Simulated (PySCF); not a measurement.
# Telling isomers of C9H15B apart by NMR

[PySCF 2.14: PBE0-D3(BJ)/def2-SVP structure; PBE0/pcSseg-1 with gauge-including orbitals; non-relativistic Hamiltonian; single conformer; fast rotation and ring inversion assumed for equivalent nuclei; in vacuum]

Shifts are taken against calculated references (same method and geometry level): ¹H (σ = 31.27 ppm) and ¹³C (σ = 184.41 ppm) vs TMS. Where no couplings were computed, multiplicities follow the n + 1 count of equivalent neighbours, and m marks all less simple cases (inequivalent or close neighbours, rings, F or P nearby). Carbons bonded to boron are broad in practice. Shifts are as computed. Against solution values, carbons near 30 ppm lie about +2 ppm off and those near 130 ppm about +5 ppm. Of 1211 compounds with measured shifts, 218 miss one by over three times the rms of a fit or turn the order of signals round; such compounds aren't used in these exercises.

(1) Tabulate the signals of `C1CC1B(C1CC1)C1CC1`, `C1B2C[C@H]3C[C@@H]1C[C@@H](C2)C3` and their relative energies.

(2) What is the quickest way to tell C1CC1B(C1CC1)C1CC1 from C1B2C[C@H]3C[C@@H]1C[C@@H](C2)C3?

Results:

(1) 
| SMILES | carbon types | δC | δH | E rel. (kcal/mol) |
| --- | --- | --- | --- | --- |
| C1CC1B(C1CC1)C1CC1 | 3×CH 6×CH2 | 8.5, 4.4 | 0.75 (m, 6H), 0.74 (m, 6H), -0.28 (m, 3H) | 59.0 |
| C1B2C[C@H]3C[C@@H]1C[C@@H](C2)C3 | 3×CH 6×CH2 | 49.0, 42.0, 40.8 | 2.70 (m, 3H), 1.73 (m, 6H), 1.51 (m, 3H), 1.37 (m, 3H) | 0.0 |

Energies are electronic energies at PBE0/pcSseg-1 on these geometries, without zero-point or thermal terms, each for the one conformer computed, which needn't be the lowest.

(2) Count the carbon signals: 2 against 3. The first has a three-membered-ring carbon (CH) at 4.4 ppm, the second an sp3 CH in a ring at 49.0 ppm. Their most deshielded carbons lie at 8.5 and 49.0 ppm. In the proton spectra the most deshielded non-exchanging signals are 0.75 (m, 6H) and 2.70 (m, 3H).

Cost: of two timed runs behind this (PBE0/pcSseg-1 NMR shielding; inputs of 25 atoms), the shorter took 67 s of wall time and the longer 68 s, on one thread of Arm Neoverse V1 or Arm Neoverse V2. The hosts were shared, so the times are rough.
